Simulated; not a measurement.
Results of a calculation; reference values are marked as such.
Minus the highest occupied eigenvalue as an estimate of the ionisation energy, Lr100+ to Lr102+. The LB94 potential has the -1/r tail that LDA and GGA lack but no energy functional. Code: a radial shooting solver on a logarithmic mesh with Libxc functionals. Model: non-relativistic Kohn-Sham, LB94 model potential, spin-polarised, spherical densities, point nucleus; open shells are filled with parallel spins first (spin-orbit coupling, left out, can overturn this in heavy ions); relativity is left out, which matters for an element this heavy.

species,configuration,HOMO,-e(HOMO) (eV),<r> (bohr),"IE, NIST (eV)",kind
Lr100+,[He] 2s1,2s up,34954,0.0590,43759,theory
Lr101+,[He],1s,142354,0.0146,170116,theory
Lr102+,1s1,1s up,144097,0.0146,172928,theory

Reference values: NIST Atomic Spectra Database (exp. = measured, semi-emp. = semi-empirical, theory = theoretical value adopted there). Relativity is left out here, which matters for elements this heavy. For the highly charged ions the gap to NIST does not measure LB94 alone. Relativity, which these runs lack, binds the s electron of Lr102+ more strongly by about 29000 eV (Dirac minus Schroedinger energy of a one-electron ion with the same level; inner penetration adds to it), while NIST minus -e(HOMO) is 28831 eV.

Run times: 3 timed runs behind this took 0.04 to 0.05 s of wall time each, on one thread (processor not recorded).
